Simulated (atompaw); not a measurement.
## Ag (Z = 47): PAW (atompaw) pseudisation with PBE, scalar-relativistic reference atom.

Input for atompaw 4.2.0.5:

```
Ag 47
GGA-PBE scalarrelativistic loggrid 1500 logderivrange -3 5 201
5 5 4 0 0 0
5 0 0.75
5 1 0.25
0 0 0
c
c
c
c
v
c
c
c
v
c
v
2
3.00 2.25 3.00 1.75
y
1.8
n
y
0.35
n
y
2.5
n
custom rrkj gramschmidtortho sinc
bessel
2.95
3.00
3.00
3.00
3.00
1.60
PWSCFOUT
UPFDX 0.0125d0 UPFXMIN -7.d0 UPFZMESH 47.d0
END
```

Command:

```bash
atompaw < Ag.input > Ag.log
```

Output (summary file):

```
Completed calculations for Ag (AE)

 Exchange-correlation type: GGA, Perdew-Burke-Ernzerhof

 Radial integration grid is logarithmic
 r0 =   1.8425370E-04 h =   8.6599239E-03   n =      1500 rmax =   8.0000000E+01

 Scalar relativistic calculation

 AEatom converged in  33 iterations
   nz     =  47.00
   delta  =       4.858662486983E-16

 All Electron Orbital energies:
  n  l      occupancy      energy
  1  0      2.0000000E+00 -1.8617947E+03
  2  0      2.0000000E+00 -2.7415518E+02
  3  0      2.0000000E+00 -5.0292675E+01
  4  0      2.0000000E+00 -7.0277968E+00
  5  0      7.5000000E-01 -3.5261995E-01
  2  1      6.0000000E+00 -2.4590864E+02
  3  1      6.0000000E+00 -4.1015356E+01
  4  1      6.0000000E+00 -4.3465833E+00
  5  1      2.5000000E-01 -7.6372669E-02
  3  2      1.0000000E+01 -2.6387859E+01
  4  2      1.0000000E+01 -5.8828754E-01

 Total energy
   Total                    :   -10632.00171632450474

 ---
 Completed calculations for Ag (SC)

 Exchange-correlation type: GGA, Perdew-Burke-Ernzerhof

 Radial integration grid is logarithmic
 r0 =   1.8425370E-04 h =   8.6599239E-03   n =      1500 rmax =   8.0000000E+01

 Scalar relativistic calculation

 SCatom converged in   4 iterations
   nz     =  47.00
   delta  =       4.208636204692E-17

 Valence Electron Orbital energies:
  n  l      occupancy      energy
   5  0      7.5000000E-01 -3.5261995E-01
   5  1      2.5000000E-01 -7.6372669E-02
   4  2      1.0000000E+01 -5.8828754E-01

 Total energy
   Total                    :   -10632.00171632617821
   Valence                  :     -355.08504427640275

 PAW parameters:
       lmax =            2
         rc =    3.0037348071177075
        irc =         1121
   rc_shape =    2.2570500442494330
    rc_vloc =    3.0037348071177075
    rc_core =    1.7557525566507175
   Vloc: truncated form - Vps(r)=A.sin(qr)/r for r<rc
   Projector type: RRKJ pseudization + Gram-Schmidt ortho.
   Sinc^2 compensation charge shape zeroed at   2.2571E+00

 Number of basis functions     6
 No.   n  nodes  l      Energy         Cp coeff         Occ
  1    5    4    0   -0.3526199E+00  0.1000000E+01  0.7500000E+00
  2  999    5    0    0.1800000E+01  0.2535321E+00  0.0000000E+00
  3    5    3    1   -0.7637267E-01  0.1000000E+01  0.2500000E+00
  4  999    4    1    0.3500000E+00  0.3402387E-01  0.0000000E+00
  5    4    1    2   -0.5882875E+00  0.1000000E+01  0.1000000E+02
  6  999    2    2    0.2500000E+01  0.1069846E+01  0.0000000E+00

 Eigenvalues of overlap operator (in the basis of projectors):
    1        7.10141287E-01
    2        1.04216506E+00
    3        1.15061003E+00
    4        2.23598734E+00
    5        6.32905883E+00
    6        3.23709127E+01

 Orbital leakage outside PAW augmentation regions
   orb  is_core?  %out_of_sphere
   1 0    T           0.00
   2 0    T           0.00
   3 0    T           0.00
   4 0    T           0.00
   5 0    F          47.18
   2 1    T           0.00
   3 1    T           0.00
   4 1    T           0.03
   5 1    F          83.96
   3 2    T           0.00
   4 2    F           3.23

 Summary of PAW energies
   Total valence energy     :   -355.08505105136703
   Smooth energy            :      7.03220646901912
   One center               :   -362.11725752038615
   Smooth kinetic           :      6.49169244118714
   Vloc energy              :      2.27462925306459
   Smooth exch-corr         :     -5.15958828779763
   One-center xc            :   -292.97070369698849
```

The run took about 4 s on one core of a shared server CPU.
